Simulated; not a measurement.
## M6O4(OH)4(formate)12 clusters: computed trends

5 gas-phase species were relaxed and their properties computed with B3LYP-D3(BJ)/def2-SVP // PBE-D3(BJ)/def2-SVP. The level after // gave the geometry. B3LYP has the VWN-RPA correlation part, as in Gaussian.

Orbital energies are measured against the vacuum level. In the def2 sets, heavy atoms carry core potentials.

A: Zr6O4(OH)4(HCO2)12 (66 atoms, charge 0, multiplicity 1)
B: Hf6O4(OH)4(HCO2)12 (66 atoms, charge 0, multiplicity 1)
C: Zr3Hf3O4(OH)4(HCO2)12, Hf on one face (66 atoms, charge 0, multiplicity 1)
D: Zr5TiO4(OH)4(HCO2)12 (66 atoms, charge 0, multiplicity 1)
E: Zr4Hf2O4(OH)4(HCO2)12, Hf opposite (66 atoms, charge 0, multiplicity 1)

```
species  HOMO (eV)  LUMO (eV)  HOMO–LUMO gap (eV)
-------  ---------  ---------  ------------------
A            -7.81      -1.81                6.00
B            -7.79      -1.63                6.15
C            -7.80      -1.72                6.07
D            -7.77      -2.89                4.88
E            -7.80      -1.75                6.05
```

The HOMO runs from -7.81 eV (A) to -7.77 eV (D), a spread of 0.04 eV. The LUMO runs from -2.89 eV (D) to -1.63 eV (B), a spread of 1.26 eV. The HOMO–LUMO gap runs from 4.88 eV (D) to 6.15 eV (B), a spread of 1.27 eV.

PBE-D3(BJ)/def2-SVP minus the first level at the same geometries, species by species (eV):

```
species  HOMO–LUMO gap
-------  -------------
A                -2.05
B                -2.08
C                -2.06
D                -1.83
E                -2.06
```

The mean shift of the HOMO–LUMO gap is -2.01 eV.

Limits: lone species in the gas phase, one start for each with no search for lower structures at the DFT level, an assumed multiplicity for some, no frequency check at the DFT level, no zero-point, thermal or spin–orbit terms unless named.

Codes: unnamed code.
